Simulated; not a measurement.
A structure relaxed at r2SCAN-D4/def2-SVP, charge 0, doublet:

```xyz
44

C    -0.177   -0.761   -1.792
C    -1.182    1.527   -1.811
C    -1.361   -1.329    0.426
C     1.266    1.273   -1.946
C     1.099   -1.584    0.291
N     0.083    0.705    0.186
C    -1.093    0.193    2.388
C     1.362   -0.061    2.252
C    -0.083   -2.093    2.445
C    -1.368    0.079   -2.282
C     1.100   -0.177   -2.418
C     0.086    2.118   -2.428
C    -0.093   -0.768   -0.243
C    -1.070    1.553   -0.295
C    -1.276   -1.269    1.955
C     1.327    1.304   -0.427
C     1.194   -1.525    1.820
C     0.176    0.755    1.774
H    -0.304   -1.820   -2.100
H    -2.077    2.132   -2.087
H    -1.455   -2.378    0.087
H    -2.276   -0.804    0.086
H     2.230    1.686   -2.323
H     0.940   -2.625   -0.045
H     2.059   -1.252   -0.152
H    -1.986    0.796    2.139
H    -0.976    0.239    3.494
H     2.327    0.348    1.901
H     1.378   -0.005    3.364
H    -0.208   -3.155    2.162
H    -0.017   -2.045    3.552
H    -1.402    0.050   -3.389
H    -2.333   -0.322   -1.920
H     1.007   -0.200   -3.522
H     1.995   -0.771   -2.158
H     0.024    2.100   -3.534
H     0.213    3.171   -2.109
H    -2.004    1.179    0.168
H    -0.858    2.572    0.096
H    -2.221   -1.666    2.386
H     2.209    0.743   -0.063
H     1.371    2.341   -0.027
H     2.078   -2.112    2.150
H     0.299    1.856    1.949
```

Problem. Give its formula and point group.

Solution. C17H26N, a doped nanocrystal cut from the lattice of diamond (N on an inner site). Point group Cs (tolerance 0.1 Å).

Problem. Summarise the bond lengths by kind (pairs closer than 1.2 times the sum of covalent radii, bridged metal pairs left out).

Solution. 19 × C–C 1.52 to 1.55 Å; 4 × C–N 1.51 to 1.59 Å; 26 × C–H 1.11 to 1.12 Å.

The relaxation made no stability test and no search for a lower SCF solution.

The r2SCAN-D4/def2-SVP relaxation behind this (44 atoms in its input) needed 59 s of wall time on one NVIDIA H100 GPU, with 2 threads of AMD EPYC 7R13. Command: `dft run in.yaml --threads 2 --pin off --events-out ev --progress --plain --max-ram 31744MiB --backend cuda --devices 0, --max-vram 18GiB`. The host and GPU were shared, and the program was a development build.
